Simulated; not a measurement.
Effect of the nuclear size on neutral rutherfordium, [Rn] 5f14 6d2 7s2. Calculated with a radial shooting solver on a logarithmic mesh with Libxc functionals: Dirac Kohn-Sham, BLYP, spin-unpolarised, spherical densities, finite nucleus; open shells are shared between the two j in proportion to 2j + 1; Fermi nuclear charge, rms radius 5.95 fm. The rms radius is varied about that value; shifts are against it.

rms radius (fm),total energy shift (eV),density at nucleus (e/bohr^3),1s1/2 shift (meV),2s1/2 shift (meV),6s1/2 shift (meV),6p1/2 shift (meV),7s1/2 shift (meV),7p1/2 (empty) shift (meV),6d5/2 shift (meV)
5.1674,-297,1.916e+07,-110000,-21200,-80.6,-4.28,-5.95,0.810,2.95
5.6615,-111,1.787e+07,-41200,-7970,-30.2,-1.61,-2.23,0.304,1.11
5.9532,0,1.719e+07,0.000,0.000,0.000,0.000,0.000,0.000,0.000
6.2032,96.5,1.666e+07,35700,6900,26.2,1.40,1.93,-0.263,-0.958
6.9831,403,1.521e+07,149000,28800,109,5.91,8.06,-1.10,-4.01

Slopes of the eigenvalues against <r^2> in GHz/fm^2, as finite differences over the two radii next to the reference (eigenvalue slopes, not the field-shift constants of lines): 1s1/2 2900000, 2s1/2 559000, 6s1/2 2120, 6p1/2 113, 7s1/2 157, 7p1/2 (empty) -21.3, 6d5/2 -77.7.

Timing: 5 timed runs behind this took 0.25 to 0.26 s of wall time each (median 0.25 s), on one thread (processor not recorded).
